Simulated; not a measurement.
Isolated molecules relaxed with PBE0-D4/def2-TZVP; ΔE leaves out vibrations. CCSD(T)/CBS is the MP2 limit (def2-TZVPP, def2-QZVPP) plus CCSD(T) − MP2 in def2-TZVPP, frozen cores. This one scheme is used for every species. DFT in def2-TZVPP. B3LYP here is the variant with VWN-RPA as its local correlation; programs differ in this. Each species was taken in one conformer, which may not be the lowest.

Reaction (ligand exchange at the Si–O bond): `FC(F)(F)O[SiH](Cl)Cl` + CH₃SH → `CS[SiH](Cl)Cl` + `OC(F)(F)F`

```tsv
level	ΔE (kJ/mol)	difference from CCSD(T)/CBS
PBE0-D4	13.9	-10.6
PBE	12.3	-12.2
r2SCAN	22.7	-1.8
PBE0	16.0	-8.5
B3LYP	30.1	5.6
HF/def2-TZVPP	44.3	19.8
CCSD/def2-TZVPP	32.4	7.9
HF/def2-QZVPP	46.5	22.0
MP2/def2-QZVPP	21.0	-3.5
HF/CBS(def2)	46.9	22.4
CCSD(T)/CBS	24.5	0
```

Largest T1 diagnostic among the species: 0.011.

From PBE to PBE0 (25 % exact exchange), in def2-TZVPP and without D4, ΔE moves by +3.7 kJ/mol. In def2-TZVPP, CCSD(T) changes the Hartree–Fock value by −15.7 kJ/mol (the triples alone add −3.8 kJ/mol) and MP2 changes it by −21.7 kJ/mol.

CCSD(T)/CBS has its own doubt, a few kJ/mol and more with outer-core shells, so smaller differences from it don't rank the levels.

Wall times of runs on species here: PBE0-D4/def2-TZVP vibrational analysis (3 runs), 7.5 s to 8.4 min each. They ran on 2 to 4 threads of Intel Xeon 6975P-C (where recorded). Some shared hosts; development build.
